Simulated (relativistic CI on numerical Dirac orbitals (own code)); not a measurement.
# Energy levels of Lr⁶⁷⁺

These numbers are calculated, not measured: Dirac-Coulomb-Breit CI, orbitals from a KLI potential per configuration, model QED, unscaled Slater integrals (own radial code, finite nucleus).

Configurations in the expansion (outside the closed core [Ar] 3d10): 4s2 4p6, 4s2 4p5 4d, 4s2 4p5 4f, 4s 4p6 4d, 4s 4p6 4f, 4s2 4p5 5s, 4p6 4d 4f, 4s2 4p5 5p, 4s2 4p5 5d, 4s 4p6 5s, 4s2 4p5 5f, 4s2 4p5 5g, 4s 4p6 5p, 4p6 4f 5s, 4s 4p6 5d, 4s2 4p5 6s, 4s 4p6 5f, 4s2 4p5 6p, 4s 4p6 5g, 4s2 4p5 6d, 4s2 4p5 6f, 4p6 4d2, 4p5 4d3, 4p5 4d2 4f, 4p5 4d2 5s, 4p5 4d2 5p, 4p6 4f2, 4p5 4d 4f2, 4p5 4f3, 4p5 4f2 5s, 4p5 4f2 5p, 4p6 4d 5s, 4p5 4d 4f 5s, 4p5 4d 5s2, 4p5 4d 5s 5p. Double excitations out of closed p, d and f shells are left out; levels of such configurations are missing from the list, as are those of other unlisted configurations, and high levels can miss mixing partners. These lack a partner that the ground configuration has and come out too high: 4s2 4p5 5d, 4s2 4p5 5f, 4s2 4p5 5g, 4s2 4p5 6s, 4s2 4p5 6p.

```csv
No.,Configuration,Term,J,E (eV),%,Next component (%),jj configuration (%)
1,4s2 4p6,1S,0,0.00,100,,closed (100)
2,4s2 4p5 4d,3P°,0,256.08,100,,4p3/2^3 4d3/2 (100)
3,4s2 4p5 4d,3P°,1,265.91,63,34 3D°,4p3/2^3 4d3/2 (98)
4,4s2 4p5 4d,3F°,3,268.12,55,38 1F°,4p3/2^3 4d3/2 (100)
5,4s2 4p5 4d,3D°,2,270.65,53,19 3F°,4p3/2^3 4d3/2 (100)
6,4s2 4p5 4d,3F°,4,371.01,100,,4p3/2^3 4d5/2 (100)
7,4s2 4p5 4d,1D°,2,375.21,47,42 3P°,4p3/2^3 4d5/2 (100)
8,4s2 4p5 4d,3D°,3,383.67,70,28 1F°,4p3/2^3 4d5/2 (100)
9,4s2 4p5 4d,1P°,1,412.16,58,23 3P°,4p3/2^3 4d5/2 (98)
10,4s2 4p5 4f,3D,1,680.79,100,,4p3/2^3 4f5/2 (100)
11,4s2 4p5 4f,3G,4,689.68,55,42 1G,4p3/2^3 4f5/2 (100)
12,4s2 4p5 4f,3D,2,690.41,57,41 3F,4p3/2^3 4f5/2 (95)
13,4s2 4p5 4f,3F,3,695.25,51,23 3G,4p3/2^3 4f5/2 (100)
14,4s2 4p5 4f,3G,5,719.91,100,,4p3/2^3 4f7/2 (100)
15,4s2 4p5 4f,1F,3,725.16,45,41 3D,4p3/2^3 4f7/2 (100)
16,4s2 4p5 4f,3F,4,731.01,71,25 1G,4p3/2^3 4f7/2 (100)
17,4s2 4p5 4f,1D,2,731.77,63,22 3D,4p3/2^3 4f7/2 (95)
18,4s2 4p5 4d,3F°,2,832.48,74,21 1D°,4p1/2 4p3/2^4 4d3/2 (100)
19,4s2 4p5 4d,3D°,1,863.09,46,40 1P°,4p1/2 4p3/2^4 4d3/2 (100)
20,4s2 4p5 4d,3P°,2,942.71,47,37 3D°,4p1/2 4p3/2^4 4d5/2 (100)
21,4s2 4p5 4d,3F°,3,946.76,43,34 1F°,4p1/2 4p3/2^4 4d5/2 (100)
22,4s 4p6 4d,3D,1,1044.95,100,,4s 4d3/2 (100)
23,4s 4p6 4d,3D,2,1050.50,67,32 1D,4s 4d3/2 (99)
24,4s 4p6 4d,3D,3,1151.15,98,1 4s2 4p5 4f 3F,4s 4d5/2 (98)
25,4s 4p6 4d,1D,2,1164.65,67,32 3D,4s 4d5/2 (99)
26,4s2 4p5 4f,3G,3,1256.30,73,19 1F,4p1/2 4p3/2^4 4f5/2 (100)
27,4s2 4p5 4f,3F,2,1267.57,44,34 1D,4p1/2 4p3/2^4 4f5/2 (99)
28,4s2 4p5 4f,3D,3,1292.74,53,30 3F,4p1/2 4p3/2^4 4f7/2 (99)
29,4s2 4p5 4f,3G,4,1293.36,41,34 1G,4p1/2 4p3/2^4 4f7/2 (100)
30,4s 4p6 4f,3F°,2,1467.22,100,,4s 4f5/2 (100)
31,4s 4p6 4f,3F°,3,1470.39,69,30 1F°,4s 4f5/2 (98)
32,4s 4p6 4f,3F°,4,1500.83,100,,4s 4f7/2 (100)
33,4s 4p6 4f,1F°,3,1507.24,70,30 3F°,4s 4f7/2 (98)
34,4s2 4p5 5s,3P°,2,1619.66,100,,4p3/2^3 5s (100)
35,4s2 4p5 5s,1P°,1,1623.14,66,34 3P°,4p3/2^3 5s (100)
36,4s2 4p5 5p,3P,1,1713.45,49,31 3S,4p3/2^3 5p1/2 (100)
37,4s2 4p5 5p,3D,2,1714.83,50,33 1D,4p3/2^3 5p1/2 (100)
38,4s2 4p5 5p,1P,1,1970.36,55,37 3S,4p3/2^3 5p3/2 (100)
39,4s2 4p5 5p,3D,3,1970.49,100,,4p3/2^3 5p3/2 (100)
40,4s2 4p5 5p,3P,2,1975.72,67,33 1D,4p3/2^3 5p3/2 (100)
41,4s2 4p5 5p,1S,0,1988.76,64,36 3P,4p3/2^3 5p3/2 (100)
42,4p6 4d2,3F,2,2097.04,70,26 1D,4d3/2^2 (99)
43,4s2 4p5 5d,3P°,0,2102.87,99,1 4s2 4p5 5s 3P°,4p3/2^3 5d3/2 (99)
44,4s2 4p5 5d,3P°,1,2107.64,59,36 3D°,4p3/2^3 5d3/2 (99)
45,4s2 4p5 5d,3F°,3,2108.61,53,41 1F°,4p3/2^3 5d3/2 (100)
```

Energies count from the lowest computed level; ° marks odd parity. Filled j subshells are mostly left out of the jj labels.

The mean weight of the leading LS term, summed over parents, in these 45 levels is 69 %, and that of the leading jj configuration (from the same eigenvectors) 99 %, so jj coupling describes them better and the LS labels are nominal.

At this charge energies of transitions that change n are usually good to better than 1 %, and those within a shell (Δn = 0) to a few per cent.

LS names give the leading component of a level, which can be under half, so a name can repeat, a term be missing and a line seem to break the LS rules.

The calculation behind this took 2.9 s of wall time on one thread of Intel Xeon 6975P-C (Granite Rapids). The host was shared with other jobs.
